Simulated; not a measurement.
The same path of C$_{3}$H$_{10}$FNSi (16 atoms, charge 0, multiplicity 1) was run 3 times with different band settings. The coordinate that changes most is the dihedral Si3–C5–N6–H15.

Level of theory: RKS B3LYP/cc-pVDZ.

Relaxed end points:

```xyz
16
Properties=species:S:1:pos:R:3
C -1.400 -1.448 0.025
C 0.038 -1.492 0.573
Si 0.809 0.189 0.925
F -0.219 1.028 1.934
C 1.046 1.288 -0.599
N -0.248 1.568 -1.242
H -2.087 -1.003 0.764
H -1.456 -0.833 -0.886
H -1.772 -2.460 -0.207
H 0.710 -2.008 -0.139
H 0.084 -2.084 1.506
H 2.112 0.048 1.650
H 1.637 2.185 -0.310
H 1.682 0.723 -1.307
H -0.116 2.183 -2.048
H -0.840 2.093 -0.594
```

```xyz
16
Properties=species:S:1:pos:R:3
C -1.343 -1.412 -0.091
C 0.009 -1.433 0.643
Si 0.875 0.229 0.870
F -0.093 1.163 1.858
C 1.083 1.277 -0.703
N -0.151 1.945 -1.176
H -2.061 -0.740 0.407
H -1.237 -1.073 -1.135
H -1.799 -2.416 -0.124
H 0.720 -2.101 0.121
H -0.114 -1.866 1.652
H 2.167 0.023 1.602
H 1.845 2.054 -0.510
H 1.498 0.667 -1.526
H -0.588 2.423 -0.383
H -0.834 1.238 -1.460
```

Common settings: movable images 5; climbing image yes; optimiser quadratic models (default); force threshold 0.05 eV/Å; end points relaxed.

| run | spring | start path | iteration limit |
| --- | --- | --- | --- |
| 1 | 5.0 eV/Å² | through a guess of the saddle point | 40 |
| 2 | 2.0 to 10.0 eV/Å², energy-weighted | through a guess of the saddle point | 34 |
| 3 | 5.0 eV/Å² | straight line | 37 |

(1) What does each run give, and how far can it be trusted?

Results:

(1) Run 1: converged after 16 iterations, highest image 0.184 eV above the first end. The profile has 2 maxima (images 2, 5) with wells between them (image 3): this band takes more than one step, which may be the mechanism or a detour left from its start path. A vibrational analysis at the climbing image gives one clearly imaginary mode, 220i cm⁻¹: a first-order saddle point.
Run 2: converged after 17 iterations, highest image 0.184 eV above the first end. Beside the main top the profile has a ripple of under 15 meV (maxima at images 1, 4), which may be a very shallow well or noise. Another band between the same ends (5 images) ends at a top of the same energy, where a vibrational analysis finds 1 clearly imaginary mode.
Run 3: converged after 10 iterations, highest image 0.169 eV above the first end. The order of the point at the top wasn't checked.

Wall time of the runs: B3LYP/cc-pVDZ relaxation (2 runs, 16 atoms), 73 s to 3.6 min each; B3LYP/cc-pVDZ vibrational analysis, 10 min; B3LYP/cc-pVDZ path search (3 runs, 16 atoms), 8.2 to 13 min each. They ran on 2 threads of Arm Neoverse N1. Launch command: `dft run input.yaml --threads 2 --pin off --max-ram 3072MiB --backend cpu --events-out ev --progress --plain --runs-dir out`. This isn't a like-for-like benchmark. The hosts were shared, so the times are rough. The program was a development build.
